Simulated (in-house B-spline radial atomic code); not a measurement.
Ionising At with different functionals

Computed with a radial B-spline atomic code at the basis-set limit: scalar-relativistic (spin-free X2C) Hamiltonian, Fermi nucleus of rms radius 5.53912 fm, spin-polarised at highest spin, spherical fractional occupations for the functionals, the average over the highest-spin determinants for Hartree-Fock. The ionisation energy is the difference of two self-consistent energies, [Xe] 4f14 5d10 6s2 6p5 → [Xe] 4f14 5d10 6s2 6p4, without Breit or QED terms; ε is the level of the shell that loses the electron (its least bound occupied spin orbital). There is no spin-orbit coupling in this Hamiltonian.

Hybrids are left out here: with spherical fractional occupations of an open shell their exact exchange keeps a self-interaction that integer-occupation calculations don't have.

```
           method          rung  ΔSCF (eV)  -ε(6p) (eV)
     Hartree-Fock  Hartree-Fock       8.99         9.63
         LDA VWN5           LDA      10.29         6.62
         LDA PW92           LDA      10.30         6.62
LDA exchange-only           LDA       8.93         5.39
              PBE           GGA       9.99         6.38
           PBEsol           GGA      10.03         6.41
             BLYP           GGA          ?            ?
             RPBE           GGA       9.89         6.31
             PW91           GGA      10.06         6.44
             BP86           GGA      10.15         6.52
             AM05           GGA       9.98         6.36
             OLYP           GGA       9.71         6.15
             TPSS      meta-GGA      10.00         6.41
             SCAN      meta-GGA          ?            ?
           r2SCAN      meta-GGA      10.05         6.53
          revTPSS      meta-GGA       9.99         6.42
```

Task: What does SCAN give?

Result: ΔSCF 10.01 eV, and -ε(6p) = 6.50 eV.

Task: What does BLYP give?

Result: ΔSCF 9.92 eV, and -ε(6p) = 6.27 eV.

Task: How do they compare with the NIST value?

Result: NIST lists 9.318 eV (measured, ground level to ground level). Errors run from -0.38 to +0.98 eV; Hartree-Fock is closest (-0.33 eV), but part of that can be cancellation, since the calculations leave out spin-orbit coupling, Breit-QED terms, multiplet and fine-structure energies. Hartree-Fock also lacks correlation.

Run times: 16 timed runs behind this needed 0.29 to 0.51 s of wall time each (median 0.31 s), on one thread (processor not recorded).
